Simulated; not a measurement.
AgC2NO⁺, that is Ag(CO)(CN) with one electron fewer. Total charge 1; doublet. Geometry PBE0-D4/def2-SVP, that of the neutral singlet; atoms count from 1.

```tsv
atom	x (Å)	y (Å)	z (Å)
Ag1	-0.001	-0.003	0.004
C2	-1.268	0.251	1.577
O3	-1.968	0.394	2.445
C4	1.257	-0.251	-1.562
N5	1.980	-0.392	-2.463
```

In the def2 sets Ag takes a core potential; there is no spin–orbit coupling.

(1) Estimate the Mulliken populations from the PBE0/def2-TZVP orbitals of the program.

(2) Where does the spin sit?

(3) And the Mayer bond orders between heavy atoms (over 0.3)?

Results:

(1) 
```tsv
atom	charge (e)	spin (α − β)	d electrons
Ag1	0.63	0.48	9.56
C2	0.16	-0.03	–
O3	0.14	0.00	–
C4	-0.07	0.21	–
N5	0.14	0.34	–
```
Mulliken values depend strongly on the basis.

(2) Summed by element: Ag 0.48, C 0.18, O 0.00, N 0.34, of 1 unpaired in all. Largest on single atoms: Ag1 0.48, N5 0.34, C4 0.21.

(3) Ag1–C2 0.69 (2.04 Å); Ag1–C4 0.74 (2.02 Å); C2–O3 2.55 (1.12 Å); C4–N5 2.84 (1.16 Å).
